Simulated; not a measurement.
The thulium ion Tm+, configuration [Xe] 4f14 (not the ground configuration). All-electron calculation, scalar-relativistic Kohn-Sham, AM05, spin-polarised, spherical densities, finite nucleus; Fermi nuclear charge, rms radius 5.2256 fm. Program: a radial shooting solver on a logarithmic mesh with Libxc functionals.

Local quantities along the radius. ELF = 1/(1 + alpha^2) is the electron localisation function; alpha = (tau - tau_W)/tau_unif compares the Pauli kinetic energy density with that of the uniform gas (summed over spins). tau is taken from the large components.

| r (bohr) | ELF | alpha |
|---|---|---|
| 0.0008407 | 0.999 | 0.02334 |
| 0.001112 | 0.999 | 0.02402 |
| 0.001472 | 0.999 | 0.02536 |
| 0.001947 | 0.999 | 0.02767 |
| 0.002577 | 0.999 | 0.03141 |
| 0.003409 | 0.999 | 0.03746 |
| 0.004511 | 0.998 | 0.04754 |
| 0.005969 | 0.996 | 0.06517 |
| 0.007897 | 0.990 | 0.09838 |
| 0.01045 | 0.973 | 0.1667 |
| 0.01383 | 0.907 | 0.3195 |
| 0.01829 | 0.695 | 0.6625 |
| 0.0242 | 0.401 | 1.222 |
| 0.03203 | 0.343 | 1.385 |
| 0.04237 | 0.548 | 0.9075 |
| 0.05607 | 0.733 | 0.6042 |
| 0.07418 | 0.672 | 0.6990 |
| 0.09815 | 0.391 | 1.249 |
| 0.1299 | 0.420 | 1.175 |
| 0.1718 | 0.700 | 0.6550 |
| 0.2274 | 0.646 | 0.7407 |
| 0.3008 | 0.256 | 1.706 |
| 0.398 | 0.512 | 0.9755 |
| 0.5267 | 0.713 | 0.6351 |
| 0.6968 | 0.526 | 0.9499 |
| 0.922 | 0.336 | 1.404 |
| 1.22 | 0.485 | 1.030 |
| 1.614 | 0.551 | 0.9035 |
| 2.136 | 0.312 | 1.485 |
| 2.826 | 0.052 | 4.248 |
| 3.739 | 0.005 | 14.77 |
| 4.947 | 0.001 | 33.86 |

On this mesh the ELF has minima near r = 0.028, 0.11, 0.30, 0.92 bohr, which separate the shells, and maxima near 0.064 (0.74), 0.20 (0.73), 0.53 (0.71), 1.4 (0.55).

The run behind this took 1.7 s (wall time) on one thread (processor not recorded).
